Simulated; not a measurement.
Input (B2PLYP/def2-TZVPD):

Input:
```yaml
crystal:
  periodic: [false, false, false]
  atoms:
    - {symbol: Sr, position_ang: [-0.00000000, -0.00000000, -0.80322820]}
    - {symbol: Cl, position_ang: [0.00000000, 0.00000000, 1.79545126]}
basis:
  gaussian:
    orbitals: def2-TZVPD
hamiltonian:
  xc: {name: B2PLYP}
total_charge: 1
magnetization: {spin_polarized: false}
correlation: {electrons: outside_noble_gas}
```

End of the output:

```
integrals: 0.03 GiB planned
568 factors; integrals over basis functions are off by at most 6.4e-4 eV
mean field: 0.20 GiB planned
mean field evaluation 1: about -13340.0209 eV, gradient 4.8e1 eV
mean field evaluation 2: about -13340.0305 eV, gradient 4.8e1 eV
mean field evaluation 4: about -13346.2256 eV, gradient 5.5e0 eV
mean field evaluation 8: about -13346.3474 eV, gradient 5.0e-1 eV
mean field evaluation 16: about -13346.3481 eV, gradient 2.2e-5 eV
mean field -13346.34809410 eV, -490.4692459785 hartree, gradient 3.3e-6 eV, S^2 0.000000; 0 other end points of the search recorded, 0 dependent functions left out
9 core orbitals not correlated
reference -13346.34823593 eV, -490.4692511906 hartree; 4, 4 occupied and 66, 66 virtual orbitals, 568 factors
second order -6.72189979 eV of doubles, -0.00000000 eV of singles
Total energy: -13348.16314887 eV, -490.5359480111 hartree
```

This state (charge 1, singlet) is run at the relaxed geometry of the species with charge 0 and multiplicity 2.
